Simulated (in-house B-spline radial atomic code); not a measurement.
Hs3+: [Rn] 5f14 6d4 7s1

Computed with an all-electron radial atomic-structure program (B-spline basis): Dirac-Kohn-Sham LDA VWN5, spherical fractional occupations, Fermi nucleus of rms radius 5.96664 fm.

Z_r = [3n² - l(l+1)]/(2<r>); Z_e = n√(-2ε); the last column is Slater's effective charge. Values are occupation-weighted means over j. An effective charge above Z reflects the relativistic contraction of the inner shells.

```tsv
shell	electrons	ε (eV)	<r> (bohr)	Z_r	Z_e	Slater
1s	2	-173380	0.01053	142.47	112.89	107.70
2s	2	-34631	0.04322	138.84	100.90	103.85
2p	6	-27811	0.04233	118.12	90.42	103.85
3s	2	-9198.9	0.1139	118.48	78.01	96.75
3p	6	-7333.4	0.1207	103.55	69.65	96.75
3d	10	-5682.6	0.1133	92.70	61.31	86.85
4s	2	-2588	0.2448	98.04	55.17	80.25
4p	6	-1972.1	0.2685	85.67	48.16	80.25
4d	10	-1369.2	0.2811	74.70	40.13	68.85
4f	14	-858.12	0.2686	67.02	31.77	57.45
5s	2	-665.44	0.4879	76.86	34.97	50.35
5p	6	-458.86	0.5541	65.87	29.04	50.35
5d	10	-248.71	0.6384	54.04	21.38	36.85
6s	2	-135.94	1.026	52.63	18.97	18.35
6p	6	-82.637	1.265	41.91	14.79	18.35
5f	14	-74.303	0.8032	39.22	11.68	25.45
6d	4	-34.358	1.812	28.15	9.53	6.95
7s	1	-33.739	2.376	30.94	11.02	5.80
```

The least bound orbital is 6d5/2 at -33.35 eV, while the most diffuse is 7s1/2 (<r> = 2.376 bohr against 1.851 bohr): energy order and size order differ.

Spin-orbit splittings of the orbital energies (j = l + 1/2 above j = l - 1/2 when positive): 2p 8822 eV, 3p 2115 eV, 3d 378.2 eV, 4p 593.6 eV, 4d 99.57 eV, 4f 28.84 eV, 5p 165.5 eV, 5d 23.87 eV, 6p 31.15 eV, 5f 4.516 eV, 6d 2.525 eV.

For the 1s electron the small component carries 18.7 % of the norm, the zero-frequency Breit interaction raises the level by 914.5 eV, self-energy by 702 eV, and vacuum polarisation lowers it by 229.4 eV.

The run behind this took 2.2 s of wall time on one thread (processor not recorded).
